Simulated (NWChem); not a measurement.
```json
[
 {"": "A", "SMILES": "OB1C=C[C@H]1F", "formula": "C3H4BFO", "geometry optimised at": "PBE0/def2-SVP"},
 {"": "B", "SMILES": "O(C)BOC", "formula": "C2H7BO2", "geometry optimised at": "B3LYP/6-31G* (spherical d)"},
 {"": "C", "SMILES": "[SiH3]Cl", "formula": "SiH3Cl", "geometry optimised at": "PBE0/def2-SVP"},
 {"": "D", "SMILES": "[Cl][Zr]([Cl])([Cl])[Cl]", "formula": "ZrCl4", "geometry optimised at": "PBE0/def2-SVP"}
]
```

**Question.** Rank by dipole moment, lowest first, as NWChem gives it at PBE/def2-SVP; def2 core potentials past Kr. Flexible species stand in one conformer each, which need not be the lowest.

**Answer.** D (0.00 D), A (0.72 D), C (1.23 D), B (1.59 D)
